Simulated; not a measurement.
Reaction (silylene formation by 1,1-elimination): `CO[SiH2]CCl` → `CCl` + `CO[SiH]`

Program: an electronic-structure code. Geometries: PBE0-D4/def2-TZVP. ΔE: electronic, gas phase. CCSD(T)/CBS adds triple-zeta CCSD(T) − MP2 to the extrapolated MP2 energy (def2 sets, frozen cores). This one scheme is used for every species. Functionals use def2-TZVPP. HSE06 is defined as in plane-wave codes. One conformer a species, not always the lowest.

`CO[SiH2]CCl`:

Z-matrix (Å, degrees):
```
C
O 1 1.411
H 1 1.096 2 111.6
H 1 1.092 2 108.2 3 119.5
H 1 1.093 2 110.8 3 -121.0
Si 2 1.634 1 125.6 3 35.5
C 6 1.880 2 112.5 1 78.7
H 6 1.488 2 110.7 1 -41.9
H 6 1.484 2 106.5 1 -163.3
Cl 7 1.789 6 110.0 2 -64.6
H 7 1.091 6 111.9 2 54.7
H 7 1.092 6 111.5 2 176.2
```

`CCl`:

Z-matrix (Å, degrees):
```
C
Cl 1 1.773
H 1 1.088 2 108.6
H 1 1.087 2 108.7 3 -120.0
H 1 1.088 2 108.7 3 120.0
```

`CO[SiH]`:

Cartesian coordinates in Å:
```
C 0.259 -0.245 -0.707
O 0.639 -0.297 0.650
Si -0.091 0.309 1.986
H 1.046 0.249 -1.281
H -0.681 0.303 -0.829
H 0.140 -1.262 -1.086
H -1.312 0.943 1.268
```

```json
{"level": "HSE06", "ΔE (kcal/mol)": "41.2"}
{"level": "MP2/def2-SVP", "ΔE (kcal/mol)": "42.4"}
{"level": "MP2/def2-TZVPP", "ΔE (kcal/mol)": "44.5"}
{"level": "SCS-MP2/def2-TZVPP", "ΔE (kcal/mol)": "42.0"}
```

(1) What does CCSD(T)/CBS give? (Estimate.)

Largest T1 diagnostic among the species: 0.015.

## Answers

(1) The calculation gave: +42.2 kcal/mol. The listed levels differ from it by -1.0, 0.2, 2.3, -0.2 kcal/mol.

The D4 term adds +4.0 kcal/mol with B3LYP and +2.2 kcal/mol with PBE0; it sums over pairs of atoms, weighted by their polarisabilities, and B3LYP, whose exchange is more repulsive, gets the larger term. At CCSD(T), def2-SVP lies −4.1 kcal/mol from the extrapolated value and def2-TZVPP −1.6 kcal/mol. In def2-TZVPP, CCSD(T) changes the Hartree–Fock value by +1.3 kcal/mol (the triples alone add +0.4 kcal/mol) and MP2 changes it by +5.2 kcal/mol.

CCSD(T)/CBS has its own doubt, a few kJ/mol and more with outer-core shells, so smaller differences from it don't rank the levels.

B3LYP here is the variant with VWN-RPA as its local correlation; programs differ in this.

Wall-clock times of runs on species here (5 to 12 atoms): PBE0-D4/def2-TZVPP single point (3 runs), 1.3 to 3.3 s each; CCSD(T)/def2-SVP single point (3 runs), 0.45 to 5.5 s each; PBE0-D4/def2-TZVP relaxation (3 runs), 6.5 to 41 s each; CCSD(T)/def2-TZVPP single point (3 runs), 3 s to 3.3 min each; PBE0-D4/def2-TZVP vibrational analysis (3 runs), 16 s to 2.7 min each. They ran on 2 to 4 threads of Arm Neoverse V2 (where recorded). Some hosts were shared, and the program was a development build.
